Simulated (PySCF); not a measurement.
Members of one series of related molecules.

All values: PBE0/def2-SVPD (PySCF) at PBE0-D3(BJ)/def2-SVP geometries, gas phase, one conformer each. Core orbitals are frozen in the response; Δα² is half the sum of the squared differences of the principal polarisabilities.

(1) Rank by vertical ionisation energy (ΔSCF), highest first.
A. `O=CO[SiH3]`
B. `O=CN[SiH3]`
C. `CC(=O)OC=O`
D. `C/N=C/C=O`
E. `C(CC=O)(F)(F)F`
F. `COCC=O`

(2) Rank by dipole moment, highest first.
A. `[CH3:1][O:2][CH2:3][CH:4]=[O:5]` with C1–O2–C3–C4 -76°, O2–C3–C4–O5 162°
B. `[O:1]=[CH:2][O:3][CH:4]=[O:5]` with O1–C2–O3–C4 -7°, C2–O3–C4–O5 -6° (formic anhydride)
C. trifluoroacetaldehyde, `O=CC(F)(F)F`
D. `[O:1]=[CH:2][CH:3]1[CH2:4][CH2:5][CH2:6][CH2:7]1` with O1–C2–C3–C4 6°, C2–C3–C4–C5 108°, C3–C4–C5–C6 34°, C4–C5–C6–C7 -42°, C5–C6–C7–C3 33° (cyclopentanecarbaldehyde)
E. `[CH3:1][C:2](=[O:3])[O:4][CH:5]=[O:6]` with C1–C2–O4–C5 155°, C2–O4–C5–O6 -21°
F. `[CH2:1]=[N:2][CH:3]=[O:4]` with C1–N2–C3–O4 -68°

(3) Rank by HOMO energy, highest first.
A. `O=COC=O`
B. `O=CO[SiH3]`
C. `COCC=O`
D. `O=CN[SiH3]`
E. `C/N=C/C=O`
F. `FC(C=O)(F)F`

Answers

(1) A (11.12 eV), E (10.71 eV), C (10.56 eV), B (10.24 eV), D (9.92 eV), F (9.65 eV).

(2) E (3.94 D), B (3.53 D), F (3.11 D), D (2.89 D), A (2.13 D), C (1.76 D).

(3) C (-7.43 eV), E (-7.70 eV), D (-7.95 eV), A (-8.48 eV), B (-8.68 eV), F (-8.87 eV).

All values together:

| SMILES | formula | μ (D) | HOMO (eV) | LUMO (eV) | α (Å³) | Δα (Å³) | electrons | α per electron (Å³) | ΔSCF removal energy (eV) |
| --- | --- | --- | --- | --- | --- | --- | --- | --- | --- |
| O=CC1CCC1 | C5H8O | 2.91 | -7.39 | -0.77 | 9.00 | 2.11 | 46 | 0.196 | 9.60 |
| O=CC1CCCC1 | C6H10O | 2.89 | -7.40 | -0.67 | 10.60 | 2.20 | 54 | 0.196 | 9.60 |
| CC(=O)OC=O | C3H4O3 | 3.94 | -8.37 | -1.27 | 6.93 | 2.66 | 46 | 0.151 | 10.56 |
| C=NC=O | C2H3NO | 3.11 | -7.82 | -1.66 | 5.39 | 2.83 | 30 | 0.180 | 10.14 |
| O=CCC(F)(F)F | C3H3F3O | 1.64 | -8.23 | -1.52 | 6.29 | 1.79 | 56 | 0.112 | 10.71 |
| COCC=O | C3H6O2 | 2.13 | -7.43 | -1.15 | 6.81 | 1.78 | 40 | 0.170 | 9.65 |
| O=CC(F)(F)F | C2HF3O | 1.76 | -8.87 | -2.29 | 4.56 | 1.21 | 48 | 0.095 | 11.48 |
| C/N=C/C=O | C3H5NO | 3.12 | -7.70 | -2.31 | 7.67 | 5.51 | 38 | 0.202 | 9.92 |
| O=CC(F)F | C2H2F2O | 0.55 | -8.47 | -2.01 | 4.50 | 1.22 | 40 | 0.113 | 11.05 |
| O=CN[SiH3] | CH5NOSi | 3.46 | -7.95 | -0.09 | 7.67 | 2.45 | 40 | 0.192 | 10.24 |
| O=COC=O | C2H2O3 | 3.53 | -8.48 | -1.67 | 5.16 | 2.58 | 38 | 0.136 | 10.84 |
| O=CO[SiH3] | CH4O2Si | 1.63 | -8.68 | -0.45 | 6.83 | 1.95 | 40 | 0.171 | 11.12 |

Conformers: `[O:1]=[CH:2][CH:3]1[CH2:4][CH2:5][CH2:6]1` with O1–C2–C3–C4 105°, C2–C3–C4–C5 -132°, C3–C4–C5–C6 12°, C4–C5–C6–C3 -12°, C2–C3–C6–C5 130°; `[O:1]=[CH:2][CH:3]1[CH2:4][CH2:5][CH2:6][CH2:7]1` with O1–C2–C3–C4 6°, C2–C3–C4–C5 108°, C3–C4–C5–C6 34°, C4–C5–C6–C7 -42°, C5–C6–C7–C3 33°; `[CH3:1][C:2](=[O:3])[O:4][CH:5]=[O:6]` with C1–C2–O4–C5 155°, C2–O4–C5–O6 -21°; `[CH2:1]=[N:2][CH:3]=[O:4]` with C1–N2–C3–O4 -68°; `[O:1]=[CH:2][CH2:3][C:4]([F:5])([F:6])[F:7]` with O1–C2–C3–C4 -141°; `[CH3:1][O:2][CH2:3][CH:4]=[O:5]` with C1–O2–C3–C4 -76°, O2–C3–C4–O5 162°; `[CH3:1]/[N:2]=[CH:3]/[CH:4]=[O:5]` with N2–C3–C4–O5 180°; `[O:1]=[CH:2][CH:3]([F:4])[F:5]` with O1–C2–C3–F4 -120°; `[O:1]=[CH:2][NH:3][SiH3:4]` with O1–C2–N3–Si4 0°; `[O:1]=[CH:2][O:3][CH:4]=[O:5]` with O1–C2–O3–C4 -7°, C2–O3–C4–O5 -6°; `[O:1]=[CH:2][O:3][SiH3:4]` with O1–C2–O3–Si4 0°.

By how much does the ΔSCF value exceed −ε(HOMO) over the species that have both?

By 2.19 to 2.61 eV, 2.34 eV on average, over 12 species.

Time and hardware: 12 timed runs behind this (TDDFT PBE0/def2-SVPD; inputs of 7 to 17 atoms) took 18 to 80 s of wall time each (median 31 s), on one thread of various AMD EPYC, Arm Neoverse and Intel Xeon processors (where recorded). Some hosts were shared with other jobs, which can slow a run.
